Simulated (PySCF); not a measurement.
These 6 structures share the formula C6H13N. Level of theory: PBE0-D3(BJ)/def2-SVP geometry optimisation, gas phase (PySCF 2.14.0). One conformer each; no zero-point energy, no entropy. No frequencies were run at this level. Point groups hold within 0.08 Å.

Question: Rank from lowest to highest electronic energy at this level (kcal/mol).
A. `[CH2:1]=[N:2][C@H:3]([CH3:4])[CH2:5][CH2:6][CH3:7]` with C1–N2–C3–C4 -115°, N2–C3–C5–C6 -62°, C3–C5–C6–C7 -179°
B. `[CH3:1][C:2]1([CH3:3])[CH2:4][CH2:5][CH2:6][NH:7]1` with C1–C2–C4–C5 -106°, C2–C4–C5–C6 -33°, C4–C5–C6–N7 42°, C5–C6–N7–C2 -37°
C. `[CH2:1]1[CH2:2][CH2:3][CH2:4][NH:5][CH2:6][CH2:7]1` with C7–C1–C2–C3 84°, C1–C2–C3–C4 -67°, C2–C3–C4–N5 54°, C3–C4–N5–C6 -78°
D. `[CH3:1][C:2]([CH3:3])=[N:4][CH:5]([CH3:6])[CH3:7]` with C2–N4–C5–C6 -109°
E. `[CH3:1][CH2:2][C@H:3]([CH3:4])[N:5]1[CH2:6][CH2:7]1` with C1–C2–C3–C4 -63°, C2–C3–N5–C6 -83°
F. `[CH3:1][NH:2][CH:3]1[CH2:4][CH2:5][CH2:6][CH2:7]1` with C1–N2–C3–C4 -70°, N2–C3–C4–C5 -161°, C3–C4–C5–C6 23°, C4–C5–C6–C7 2°, C5–C6–C7–C3 -27°

Answer: B (0.0), C (2.5), F (4.3), D (8.9), A (16.8), E (27.1).

As drawn, the lowest has an N–H bond, which the highest lacks; the highest has a three-membered ring, which the lowest lacks. Neighbours under 2.5 kcal/mol apart (C1CCCNCC1 and CNC1CCCC1) can change places with a better method, another conformer or zero-point energy.

```json
{"SMILES": "CC1(C)CCCN1", "E (Eh)": "-290.67331", "E rel (kcal/mol)": "0.0", "dipole (D)": "0.90", "point group": "C1", "A, B, C (MHz)": "3949, 2250, 2119"}
{"SMILES": "C1CCCNCC1", "E (Eh)": "-290.66928", "E rel (kcal/mol)": "2.5", "dipole (D)": "0.88", "point group": "C1", "A, B, C (MHz)": "3246, 2988, 1778"}
{"SMILES": "CNC1CCCC1", "E (Eh)": "-290.66640", "E rel (kcal/mol)": "4.3", "dipole (D)": "0.84", "point group": "C1", "A, B, C (MHz)": "5645, 1732, 1430"}
{"SMILES": "CC(C)=NC(C)C", "E (Eh)": "-290.65916", "E rel (kcal/mol)": "8.9", "dipole (D)": "1.81", "point group": "C1", "A, B, C (MHz)": "4251, 1507, 1444"}
{"SMILES": "C=N[C@H](C)CCC", "E (Eh)": "-290.64649", "E rel (kcal/mol)": "16.8", "dipole (D)": "1.25", "point group": "C1", "A, B, C (MHz)": "3926, 1545, 1190"}
{"SMILES": "CC[C@H](C)N1CC1", "E (Eh)": "-290.63010", "E rel (kcal/mol)": "27.1", "dipole (D)": "1.05", "point group": "C1", "A, B, C (MHz)": "4785, 1704, 1376"}
```

Timing: 6 timed runs behind this (PBE0-D3(BJ)/def2-SVP geometry optimisation; inputs of 20 atoms) took 38 s to 2 min of wall time each (median 79 s), on one thread of Arm Neoverse V1 (where recorded). Some hosts were shared with other jobs, which can slow a run.
